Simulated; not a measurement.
Au I, 79 electrons, occupied as [Xe] 4f14 5d10 6s1. Calculated with a radial shooting solver on a logarithmic mesh with Libxc functionals: scalar-relativistic Kohn-Sham, exchange-only B88, spin-polarised, spherical densities, point nucleus; open shells are filled with parallel spins first (spin-orbit coupling, left out, can overturn this in heavy ions).

Radial electron density D(r) = 4 pi r^2 rho(r):

```
   r/bohr * D(r) (the largest magnitude, 148, reaches the edge; | marks zero)
  0.00344 |                   *
 0.004005 |                      *
 0.004662 |                          *
 0.005428 |                             *
 0.006319 |                                 *
 0.007356 |                                    *
 0.008564 |                                      *
  0.01005 |                                       *
   0.0117 |                                        *
  0.01362 |                                       *
  0.01586 |                                     *
  0.01846 |                                    *
  0.02149 |                                   *
  0.02502 |                                    *
  0.02936 |                                       *
  0.03418 |                                            *
  0.03979 |                                                 *
  0.04632 |                                                     *
  0.05392 |                                                      *
  0.06277 |                                                   *
  0.07308 |                                               *
  0.08576 |                                          *
  0.09984 |                                          *
   0.1162 |                                              *
   0.1353 |                                                  *
   0.1575 |                                                 *
   0.1834 |                                           *
   0.2135 |                                 *
   0.2505 |                           *
   0.2916 |                            *
   0.3395 |                               *
   0.3953 |                                *
   0.4601 |                           *
   0.5357 |                    *
   0.6236 |             *
   0.7318 |         *
    0.852 |        *
   0.9918 |      *
    1.155 |     *
    1.344 |    *
    1.565 |  *
    1.822 | *
    2.138 |*
    2.489 |*
    2.897 *
    3.373 *
    3.927 *
    4.571 *
    5.322 *
    6.245 *
     7.27 *
    8.464 *
    9.853 *
```

D(r) has 4 maxima, at r = 0.0112, 0.0522, 0.144, 0.377 bohr, and minima at 0.0218, 0.0929, 0.265 bohr, inside which lie 1.89, 10.99, 29.93 electrons.

Timing: the run behind this took 0.32 s (wall time) on one thread (processor not recorded).
